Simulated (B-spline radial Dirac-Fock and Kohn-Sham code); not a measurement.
**Binding energies of Es¹⁷⁺**

System: Es¹⁷⁺, 1s2 2s2 2p6 3s2 3p6 3d10 4s2 4p6 4d10 4f14 5s2 5p6 5d10 5f2 6s2; nuclear rms radius 5.8505 fm (A = 252).

Calculated with a radial finite-basis atomic code, using Dirac-Fock (average of configuration) total-energy differences with a finite nucleus, the Breit interaction including its frequency dependence, and self-energy and vacuum-polarisation corrections. Electron correlation is not included. Energies are counted from the vacuum level.

All terms are in eV, carry their sign (relaxation lowers the binding energy) and add up to the binding energy; ⟨r⟩ is the mean radius of the orbital in the initial state.

```
  subshell  −ε (Koopmans)  relaxation    Gaunt  retardation      QED  binding energy  ⟨r⟩ (bohr)
    K (1s)       139821.9     -104.00  -689.45        67.16  -333.69        138761.9       0.012
   L1 (2s)        27359.9      -58.95   -87.53         7.04   -58.01         27162.5       0.050
L2 (2p1/2)        26439.6      -65.42  -146.46        13.03    -6.77         26234.0       0.040
L3 (2p3/2)        20885.5      -57.65   -88.90        22.11    -8.05         20753.0       0.052
   M1 (3s)         7420.8      -30.50   -18.03         1.52   -13.58          7360.2       0.131
M2 (3p1/2)         6999.9      -32.32   -29.78         2.11    -1.99          6937.9       0.123
M3 (3p3/2)         5683.6      -28.13   -17.58         4.60    -2.22          5640.3       0.143
M4 (3d3/2)         5033.3      -32.09   -13.25         1.34     0.90          4990.2       0.123
M5 (3d5/2)         4780.3      -30.76    -9.39         1.46     0.30          4741.9       0.129
   N1 (4s)         2274.0      -11.45    -4.43         0.39    -3.70          2254.8       0.283
N2 (4p1/2)         2078.4      -11.72    -7.36         0.50    -0.45          2059.4       0.281
N3 (4p3/2)         1717.5       -9.69    -3.94         1.16    -0.53          1704.5       0.318
N4 (4d3/2)         1410.1      -10.12    -2.42         0.21     0.29          1398.0       0.312
N5 (4d5/2)         1345.2       -9.55    -1.47         0.25     0.13          1334.6       0.322
N6 (4f5/2)          939.6      -10.67    -0.18        -0.09     0.28           928.9       0.306
N7 (4f7/2)          921.9      -10.36     0.26        -0.08     0.22           911.9       0.311
   O1 (5s)          795.7       -2.65    -1.16         0.10    -0.99           791.0       0.574
O2 (5p1/2)          711.5       -2.56    -1.84         0.12    -0.09           707.1       0.591
O3 (5p3/2)          615.5       -1.92    -0.95         0.30    -0.12           612.8       0.660
O4 (5d3/2)          486.6       -1.71    -0.46         0.04     0.09           484.5       0.704
O5 (5d5/2)          471.2       -1.54    -0.25         0.06     0.05           469.5       0.726
 O6,7 (5f)          328.0       -0.99     0.10        -0.02     0.06           327.1       0.843
   P1 (6s)          352.4       -0.39    -0.37         0.03    -0.32           351.3       1.082
```

For the deepest level, K (1s), the Breit terms make up -0.448 % of the binding energy, QED -0.240 % and orbital relaxation -0.075 %.

Going to the tabulated ground configuration of the next ion removes an electron from O6,7 (5f), computed at 327.1 eV. NIST lists 342 ± 17 eV as the ionisation energy of this species (theoretical), +14.89 eV from the computed value, within the stated uncertainty.
